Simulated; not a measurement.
The numbers below are computed, except where a source is named.
The tin ion Sn2+, 48 electrons, occupied as [Kr] 4d10 5s2.

Code: a radial shooting solver on a logarithmic mesh with Libxc functionals. Model: non-relativistic Kohn-Sham, PBE, spin-polarised, spherical densities, point nucleus; relativity is left out, which matters for an element this heavy.

Energy parts (eV):
part                       energy
total                 -163923.700
kinetic                163860.427
electron-nucleus      -388935.211
Hartree                 65510.348
exchange-correlation    -4359.264

Orbitals (lengths in bohr, moments of r in powers of bohr):
\begin{tabular}{lrrrrr}
orbital & occ. & eigenvalue (eV) & <1/r> & <r^2> & <r^4> \\ \hline
1s & 2 & -27988.63 & 49.47 & 0.001238 & 3.877e-06 \\
2s & 2 & -4144.236 & 11.31 & 0.02029 & 0.0006990 \\
2p & 6 & -3877.866 & 11.31 & 0.01528 & 0.0004579 \\
3s & 2 & -811.0684 & 4.076 & 0.1419 & 0.03059 \\
3p & 6 & -701.2531 & 3.998 & 0.1368 & 0.02979 \\
3d & 10 & -497.6331 & 3.857 & 0.1174 & 0.02533 \\
4s & 2 & -141.3701 & 1.619 & 0.8150 & 0.9893 \\
4p & 6 & -104.8652 & 1.509 & 0.9222 & 1.318 \\
4d & 10 & -44.5129 & 1.230 & 1.384 & 3.467 \\
5s & 2 & -25.0477 & 0.5581 & 5.932 & 52.76 \\
\end{tabular}

The highest occupied level is 5s at -25.048 eV. The density falls to 0.001 e/bohr^3 at r = 3.76 bohr. The electron density at the nucleus is 8.799e+04 e/bohr^3.

Cost: the run behind this took 0.32 s (wall time) on one thread (processor not recorded).
